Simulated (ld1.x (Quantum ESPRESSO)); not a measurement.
**Cutoff test, francium, TM**

ld1.x (Quantum ESPRESSO) 7.5 input, shortened:

```
&input
   title='Fr', zed=87., rel=1, dft='PBE', iswitch=3,
   config='[Rn] 6d0 7s0.5 7p0.5'
 /
 &inputp
   pseudotype=2, tm=.true., lloc=-2, rcloc=3.25,
   nlcc=.false.
 /
3
6S  1  0   2.00   0.00  1.80  1.80  0.0
6P  2  1   6.00   0.00  2.25  2.25  0.0
6D  3  2   0.00   0.00  4.20  4.20  0.0
 &test
   configts(1)='6s2 6p6 6d0 7s0.5 7p0.5'
 /
```

Occupied shells without a wave of their own: 7p, 7s. They enter only through the test configuration that unscreens the potential.

The pseudo-atom Hamiltonian at the reference potential is diagonalised in spherical Bessel functions j_l(qr) that vanish at 20 bohr, with q² up to the cutoff. All-electron valence levels (Ry): 6s -2.1478, 7s -0.1896, 6p -0.9519, 7p -0.0715, 6d -0.0471.

Question: How do the lowest levels (Ry) of each channel move with the cutoff, and are there ghosts?

Answer:

| cutoff (Ry) | s #1 | s #2 | p #1 | p #2 | d #1 | f #1 | Σ f·Δε (mRy) |
| --- | --- | --- | --- | --- | --- | --- | --- |
| 8 | -1.9837 | -0.1873 | -0.9133 | -0.0693 | -0.0466 | 0.0547 | 562.0 |
| 12 | -2.0996 | -0.1902 | -0.9350 | -0.0700 | -0.0466 | 0.0547 | 198.5 |
| 21 | -2.1252 | -0.1907 | -0.9503 | -0.0706 | -0.0466 | 0.0547 | 54.8 |
| 30 | -2.1368 | -0.1909 | -0.9511 | -0.0706 | -0.0466 | 0.0547 | 26.6 |
| 40 | -2.1464 | -0.1911 | -0.9518 | -0.0706 | -0.0466 | 0.0547 | 3.3 |
| 50 | -2.1469 | -0.1911 | -0.9518 | -0.0706 | -0.0466 | 0.0547 | 2.2 |
| 70 | -2.1476 | -0.1911 | -0.9519 | -0.0706 | -0.0466 | 0.0547 | 0.3 |
| 90 | -2.1478 | -0.1911 | -0.9519 | -0.0706 | -0.0466 | 0.0547 | 0.1 |
| 400 | -2.1478 | -0.1911 | -0.9519 | -0.0706 | -0.0466 | 0.0547 | 0.0 |

Result: no extra level below or beside the all-electron valence levels (s, p, d, f tested); 10 mRy is reached at 35 Ry and 1 mRy at 70 Ry.

Time and hardware: the calculation behind this took 3.3 s of wall time on one thread (processor not recorded).
